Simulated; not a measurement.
Z-matrix (Å, degrees):
```
N
B 1 1.574
C 1 1.482 2 63.0
H 1 1.014 2 125.5 3 107.9
H 1 1.012 2 115.0 3 -106.5
Si 2 1.943 1 94.2 3 -52.0
H 2 1.190 1 120.1 3 126.1
H 3 1.082 1 117.2 2 -130.7
H 6 1.481 2 119.0 1 142.1
H 6 1.494 2 128.6 1 -48.8
```

The species carries charge 0 and has multiplicity 1. The bonds changed during the relaxation, so this is another structure than the one it started from.

Question: List the CAM-B3LYP/def2-TZVPP orbital energies in eV (the Gaussian-basis code of the program). (Best estimate.)

Answer: The calculation gave: Occupied: -1800.13, -393.59, -278.99, -184.97, -144.75, -100.10, -100.07, -100.04, -28.57, -21.09, -17.62, -16.39, -15.62, -13.49, -11.84, -11.23, -10.82, -8.32, -7.58. Lowest empty: 1.02, 1.62, 2.19, 2.55, 2.63, 3.09, 3.53, 3.64.
